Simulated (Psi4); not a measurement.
ClGa, singlet, geometry from GFN2-xTB (such geometries of metal compounds can be far from the true shape), with bond 2-1 at 1.6 times its length.

Psi4 was given this input:
```
memory 2 GB

molecule mol {
0 1
Ga   -0.000000   -0.000000   -0.768265
Cl    0.000000    0.000000    2.702483
}

set {
  basis pcseg-1
  reference rks
}

energy('b3lyp')
print_variables()
```

Problem. What total energy does B3LYP/pcseg-1 in Psi4 give?

Solution. -2384.890391 Ha

Problem. What is the computed dipole moment (B3LYP/pcseg-1)?

Solution. 10.04 D

Problem. Estimate the number of basis functions that B3LYP/pcseg-1 returns for this input.

Solution. 45

Problem. Estimate the nuclear repulsion energy that B3LYP/pcseg-1 returns for this input.

Solution. 80.3505 Eh
